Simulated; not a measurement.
Results of a calculation; reference values are marked as such.
All-electron atom: the berkelium ion Bk20+ in [Xe] 4f14 5d9. Level of theory: non-relativistic Kohn-Sham, LB94 model potential, spin-polarised, spherical densities, point nucleus; open shells are filled with parallel spins first (spin-orbit coupling, left out, can overturn this in heavy ions); relativity is left out, which matters for an element this heavy (a radial shooting solver on a logarithmic mesh with Libxc functionals).

X-ray form factor f0, the Fourier transform of the density (f0(0) = 77):

| sin(theta)/lambda (1/angstrom) | f0 (electrons) |
|---|---|
| 0.05 | 76.744 |
| 0.1 | 75.985 |
| 0.15 | 74.754 |
| 0.2 | 73.096 |
| 0.25 | 71.073 |
| 0.3 | 68.756 |
| 0.4 | 63.539 |
| 0.5 | 58.029 |
| 0.6 | 52.701 |
| 0.8 | 43.633 |
| 1 | 36.899 |
| 1.25 | 30.614 |
| 1.5 | 25.526 |
| 2 | 18.074 |

Cost: the calculation behind this took 0.28 s of wall time on one thread (processor not recorded).
